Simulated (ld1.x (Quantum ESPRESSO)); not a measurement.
## B (Z = 5): TM pseudisation with LDA (PZ), scalar-relativistic reference atom.

Input for ld1.x (Quantum ESPRESSO) 7.5:

```
&input
   title='B', zed=5., rel=1, dft='PZ', iswitch=3,
   config='[He] 2s2 2p1',
   nld=2, rlderiv=4.40, eminld=-3.0, emaxld=5.0, deld=0.02
 /
 &inputp
   pseudotype=2, tm=.true., lloc=1,
   nlcc=.true., rcore=0.90,
   file_pseudopw='B.UPF', file_wfcaegen='ae.wfc', file_wfcncgen='nc.wfc', file_beta='beta', file_chi='chi'
 /
2
2S  1  0   2.00   0.00  1.15  1.15  0.0
2P  2  1   1.00   0.00  4.05  4.05  0.0
 &test
   configts(1)='2s2 2p1'
 /
```

Command:

```bash
ld1.x < B.in > B.out
```

Resulting log (shortened: banner, matrices, multipoles, cross overlaps and the repeated all-electron block are left out):

```
Program LD1 v.7.5
     --------------------------- All-electron run ----------------------------

     B
     scalar relativistic calculation

     atomic number is  5.00
     dft =PZ   lsd =0 sic =0 latt =0  beta=0.20 tr2=1.0E-14
     Exchange-correlation= PZ
                           (   1   1   0   0   0   0   0)
     mesh =1059 r(mesh) = 101.04461 a.u. xmin = -7.00 dx = 0.01250
     1 Ry =  13.60569312 eV, c = 137.03599908

     n l     nl                  e(Ry)          e(Ha)          e(eV)
     1 0     1S 1( 2.00)       -13.1316        -6.5658      -178.6638
     2 0     2S 1( 2.00)        -0.6901        -0.3451        -9.3898
     2 1     2P 1( 1.00)        -0.2734        -0.1367        -3.7204

     final scf error:  2.8E-15 reached in  32 iterations

     Etot =     -48.701118 Ry,     -24.350559 Ha,    -662.612468 eV

     Ekin =      48.362292 Ry,      24.181146 Ha,     658.002502 eV
     Encl =    -113.027233 Ry,     -56.513616 Ha,   -1537.813844 eV
     Eh   =      23.011419 Ry,      11.505709 Ha,     313.086301 eV
     Exc  =      -7.047596 Ry,      -3.523798 Ha,     -95.887428 eV

     normalization and overlap integrals

     s(1S/1S) =  1.000000  <r> =   0.3322  <r2> =    0.1500  r(max) =   0.2129
     s(2S/2S) =  1.000000  <r> =   1.9653  <r2> =    4.6702  r(max) =   1.5152
     s(2P/2P) =  1.000000  <r> =   2.2891  <r2> =    6.8012  r(max) =   1.5536

     ------------------------ End of All-electron run ------------------------

     --------------------- Generating NC pseudopotential ---------------------

      Generating local pot.: lloc=1, matching radius rcloc =   4.0500

      Computing core charge for nlcc:

       r > 0.91 : true rho core
       r < 0.91 : rho core = a sin(br)/r    a=   0.53  b=   3.01

      Integrated core pseudo-charge :   0.20

      Wfc   2S  rcut= 1.151  Using Troullier-Martins method

     ------------------- End of pseudopotential generation -------------------

     Computing logarithmic derivative in   4.41202
     Computing logarithmic derivative in   4.41202
     Computing the partial wave expansion
     R is outside the sphere for l=    0 j= 0.00
       no projector for channel:   1

     ---------------------- Testing the pseudopotential ----------------------

     B
     scalar relativistic calculation

     atomic number is  5.00   valence charge is  3.00
     dft =PZ   lsd =0 sic =0 latt =0  beta=0.20 tr2=1.0E-14
     mesh =1059 r(mesh) = 101.04461 xmin = -7.00 dx = 0.01250

     n l     nl             e AE (Ry)        e PS (Ry)    De AE-PS (Ry)
     1 0     2S   1( 2.00)       -0.69014       -0.69014        0.00000
     2 1     2P   1( 1.00)       -0.27344       -0.27344        0.00000

     eps = 2.8E-15  iter =  9

     Etot =     -48.701118 Ry,     -24.350559 Ha,    -662.612468 eV
     Etotps =    -5.236310 Ry,      -2.618155 Ha,     -71.243634 eV

     Ekin =       2.201705 Ry,       1.100853 Ha,      29.955728 eV
     Encl =     -10.645329 Ry,      -5.322664 Ha,    -144.837076 eV
     Ehrt =       3.896238 Ry,       1.948119 Ha,      53.011021 eV
     Ecxc =      -1.722843 Ry,      -0.861421 Ha,     -23.440471 eV
     (Ecc =      -0.125738 Ry,      -0.062869 Ha,      -1.710751 eV)
     Epseu=       1.033918 Ry,       0.516959 Ha,      14.067165 eV

     ---------------------- End of pseudopotential test ----------------------
```

Generation and configuration tests took about 0.67 s on one core of a shared server CPU.
